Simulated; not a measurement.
Program: an electronic-structure code. Geometries: PBE0-D4/def2-TZVP. ΔE: electronic, gas phase. CCSD(T)/CBS adds triple-zeta CCSD(T) − MP2 to the extrapolated MP2 energy (def2 sets, frozen cores). This one scheme is used for every species. Functionals use def2-TZVPP. For Br outer-core shells are correlated without core-valence functions, which leaves a few kJ/mol of doubt a bond. Scalar relativity is left out up to krypton. One conformer a species, not always the lowest. Close contacts that the SMILES don't draw, and that count in the energies: Br···B 2.50 Å in `B[SiH](Cl)Br`.

`B[SiH](Cl)Br` + `N=C=O` → `BN=C=O` + `Cl[SiH2]Br`  (cleavage of the B–Si bond)

```json
{"level": "r2SCANh", "ΔE (kcal/mol)": "-30.5"}
{"level": "CCSD/def2-TZVPP", "ΔE (kcal/mol)": "-32.9"}
```

What does CCSD(T)/CBS give? (An estimate is asked.)

The program gave: -31.3 kcal/mol. The listed levels differ from it by 0.8, -1.6 kcal/mol.

Largest T1 diagnostic among the species: 0.018.

In def2-TZVPP, CCSD(T) changes the Hartree–Fock value by +11.2 kcal/mol (the triples alone add +1.6 kcal/mol) and MP2 changes it by +10.0 kcal/mol. From PBE to PBE0 (25 % exact exchange), in def2-TZVPP and without D4, ΔE moves by −2.4 kcal/mol. The D4 term adds +1.4 kcal/mol with B3LYP and +0.7 kcal/mol with PBE0; it sums over pairs of atoms, weighted by their polarisabilities, and B3LYP, whose exchange is more repulsive, gets the larger term.

B3LYP here is the variant with VWN-RPA as its local correlation; programs differ in this.

CCSD(T)/CBS has its own doubt, a few kJ/mol and more with outer-core shells, so smaller differences from it don't rank the levels.

Wall-clock times of runs on species here (4 to 7 atoms): PBE0-D4/def2-TZVPP single point (4 runs), 1.1 to 3.7 s each; CCSD(T)/def2-TZVPP single point (4 runs), 3.2 s to 1.7 min each; PBE0-D4/def2-TZVP relaxation (4 runs), 13 to 42 s each; PBE0-D4/def2-TZVP vibrational analysis (4 runs), 16 s to 2.4 min each. They ran on 2 threads of AMD EPYC 7R13 or Arm Neoverse V2 (where recorded). Some hosts were shared, so the times are rough. The program was a development build.
